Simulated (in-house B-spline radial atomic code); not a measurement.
**Ionising Es XXVII (Es26+) with different functionals**

Computed with a B-spline radial code for spherical atoms: scalar-relativistic (spin-free X2C) Hamiltonian, Fermi nucleus of rms radius 5.85048 fm, spin-polarised at highest spin, spherical fractional occupations for the functionals. The ionisation energy is the difference of two self-consistent energies, [Xe] 4f14 5d5 → [Xe] 4f14 5d4, without Breit or QED terms; ε is the level of the shell that loses the electron (its least bound occupied spin orbital). There is no spin-orbit coupling in this Hamiltonian.

Hybrids are left out here: with spherical fractional occupations of an open shell their exact exchange keeps a self-interaction that integer-occupation calculations don't have.

| method | rung | ΔSCF (eV) | -ε(5d) (eV) |
| --- | --- | --- | --- |
| PW91 | GGA | ? | ? |
| AM05 | GGA | 750.79 | 734.10 |
| BP86 | GGA | 750.89 | 734.23 |
| SCAN | meta-GGA | ? | ? |

Problem. What does SCAN give?

Solution. ΔSCF 752.37 eV, and -ε(5d) = 735.94 eV.

Problem. What does PW91 give?

Solution. ΔSCF 750.97 eV, and -ε(5d) = 734.32 eV.

Problem. How do they compare with the NIST value?

Solution. NIST lists 738 eV ± 4 (tabulated theory, ground level to ground level). Errors run from +12.79 to +14.37 eV. The correlated functionals all miss on the same side by more than they spread, so the cause is common to them (spin-orbit coupling, Breit-QED terms, multiplet and fine-structure energies, or a listed next ion that isn't the cheapest removal here) and closeness doesn't rank the functionals.

Cost: 4 timed runs behind this took 0.18 to 0.29 s of wall time each, on one thread (processor not recorded).
